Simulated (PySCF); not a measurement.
Cartesian coordinates in Å; atom numbers follow the order of the lines, from 1:
```xyz
14

F     2.7923    1.5731   -0.0884
C     1.6812    0.9341   -0.5378
F     2.0671    0.0277   -1.4813
Si    0.8201   -0.0063    0.9010
C    -0.5372   -1.0897    0.1986
Ge   -1.9529   -0.1553   -0.7852
H     1.0453    1.6845   -1.0454
H     1.8773   -0.8088    1.5835
H     0.2759    1.0116    1.8499
H    -0.0791   -1.8280   -0.4802
H    -1.0106   -1.6531    1.0198
H    -2.5953    0.9181    0.1143
H    -3.0331   -1.1567   -1.2323
H    -1.3582    0.5335   -2.0283
```

Geometry: PBE0-D3(BJ)/def2-SVP; GIAO absolute shieldings from PySCF 2.14.0 with density-fitted response routines, gas phase, non-relativistic, averaged over equivalent atoms.

At PBE0/pcSseg-1 (173 basis functions, 43 s wall time on 1 thread of an Arm Neoverse N1, shared host):
| atoms | σ (ppm) |
| --- | --- |
| F1/F3 | 328.0 |
| C2 | 61.8 |
| C5 | 199.5 |
| Si4 | 390.7 |
| Ge6 | 1550.8 |
| H7 | 25.06 |
| H8/H9 | 27.02 |
| H12/H13/H14 | 27.24 |
| H10/H11 | 31.24 |

Problem. Estimate the result of repeating the calculation with KT3/pcSseg-2.

Solution. 
```csv
atoms,σ at KT3/pcSseg-2,change
F1/F3,309.3,-18.7
C2,55.5,-6.3
C5,193.2,-6.3
Si4,399.7,+9.0
Ge6,1548.8,-2.0
H7,24.89,-0.17
H8/H9,27.20,+0.18
H12/H13/H14,27.47,+0.23
H10/H11,31.15,-0.09
```

The largest change is at F1/F3 (fluorine of a CF2 group). Cost: 362 basis functions, 2.6 min wall time on 1 thread of an Arm Neoverse N1, shared host.

Relativistic effects, spin–orbit coupling among them, are left out; they matter for Ge and for the light atoms bonded to it.
